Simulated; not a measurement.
The numbers below are computed, except where a source is named.
Lr+, configuration [Rn] 5f14 7s2. Level of theory: Dirac Kohn-Sham, PBEsol, spin-unpolarised, spherical densities, point nucleus (a radial shooting solver on a logarithmic mesh with Libxc functionals).

Spin-orbit splittings of the eigenvalues, e(l+1/2) - e(l-1/2), with zeta = 2 splitting/(2l+1) and mean radii in bohr:

shell	occ.	splitting (eV)	zeta (eV)	<r> j=l-1/2	<r> j=l+1/2
2p	6	6843	4562	0.03731	0.04919
3p	6	1623	1082	0.1149	0.1361
3d	10	303.4	121.3	0.1165	0.1225
4p	6	446.5	297.7	0.2620	0.3019
4d	10	77.56	31.02	0.2948	0.3060
4f	14	21.92	6.264	0.2873	0.2926
5p	6	118.9	79.26	0.5497	0.6331
5d	10	17.33	6.934	0.6869	0.7149
5f	14	2.654	0.7584	0.9759	1.011
6p	6	18.56	12.37	1.300	1.584

Timing: the run behind this took 0.24 s on one thread (processor not recorded).
